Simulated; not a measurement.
Program: an electronic-structure code. Geometries: PBE0-D4/def2-TZVP. ΔE: electronic, gas phase. CCSD(T)/CBS adds triple-zeta CCSD(T) − MP2 to the extrapolated MP2 energy (def2 sets, frozen cores). This one scheme is used for every species. Functionals use def2-TZVPP. B3LYP here is the variant with VWN-RPA as its local correlation; programs differ in this. Elements past krypton have def2 core potentials. For Sn outer-core shells are correlated without core-valence functions, which leaves a few kJ/mol of doubt a bond. One conformer a species, not always the lowest.

Reaction (substitution at a C–O bond): `OC(F)(F)F` + `[OH][SnH]([F])[F]` → `[F][SnH]([F])[O]C(F)(F)F` + H₂O

`OC(F)(F)F`:

Cartesian coordinates in Å:
```
O -1.014 -0.065 -0.398
C 0.266 0.132 -0.048
F 0.382 0.643 1.185
F 0.809 0.975 -0.906
F 0.975 -1.005 -0.058
H -1.419 -0.680 0.225
```

`[OH][SnH]([F])[F]`:

Cartesian coordinates in Å:
```
O -0.831 0.830 1.004
Sn 0.438 -0.036 -0.162
F -0.253 0.059 -1.933
F 0.368 -1.903 0.203
H -1.721 0.472 0.941
H 2.000 0.579 -0.053
```

`[F][SnH]([F])[O]C(F)(F)F`:

Z-matrix (Å, degrees):
```
Sn
F 1 1.890
O 1 1.962 2 107.5
F 1 1.890 2 105.5 3 114.5
H 1 1.680 2 113.8 3 -120.2
C 3 1.330 1 124.4 2 56.6
F 6 1.332 3 111.2 1 119.9
F 6 1.331 3 111.2 1 -120.1
F 6 1.350 3 111.8 1 -0.1
```

H₂O:

```xyz
3

O     0.002    0.112   -0.373
H    -0.104    0.667    0.403
H     0.103   -0.779   -0.030
```

Q: Is it downhill or uphill in electronic energy at CCSD(T)/CBS, and by how much? (Best estimate.)

A: Computed: Nearly level: ΔE = -0.8 kJ/mol.

Q: What do these levels give: PBE-D4, r2SCAN-D4, B3LYP-D4, ωB97X-V, B2PLYP, B3LYP, HF/def2-TZVPP, MP2/def2-TZVPP, SCS-MP2/def2-TZVPP, CCSD/def2-TZVPP, MP2/def2-QZVPP, HF/CBS(def2)? (Estimate.)

A: Computed: PBE-D4 6.2, r2SCAN-D4 4.6, B3LYP-D4 2.8, ωB97X-V 3.2, B2PLYP 7.3, B3LYP 9.9, HF/def2-TZVPP 6.5, MP2/def2-TZVPP 3.4, SCS-MP2/def2-TZVPP 4.3, CCSD/def2-TZVPP 2.8, MP2/def2-QZVPP 1.1, HF/CBS(def2) 4.2 kJ/mol.

Largest T1 diagnostic among the species: 0.015.

The D4 term adds −7.1 kJ/mol with B3LYP and −4.1 kJ/mol with PBE0; it sums over pairs of atoms, weighted by their polarisabilities, and B3LYP, whose exchange is more repulsive, gets the larger term. In def2-TZVPP, CCSD(T) changes the Hartree–Fock value by −4.5 kJ/mol (the triples alone add −0.7 kJ/mol) and MP2 changes it by −3.1 kJ/mol.

Wall times of runs on species here (3 to 9 atoms): CCSD(T)/def2-QZVPP single point, 1.4 s on 2 threads; B3LYP-D4/def2-TZVPP single point (4 runs), 0.25 to 3.7 s each on 2 threads, plus one NVIDIA H100 GPU for one of the runs; MP2/def2-QZVPP single point (3 runs), 4 to 13 s each on 2 threads, plus one NVIDIA H100 GPU for one of the runs; PBE0-D4/def2-TZVP vibrational analysis (3 runs), 0.8 to 77 s each on 2 threads. The processor was AMD EPYC 7R13 (where recorded). Some hosts and some GPUs were shared, so the times are rough. The program was a development build.
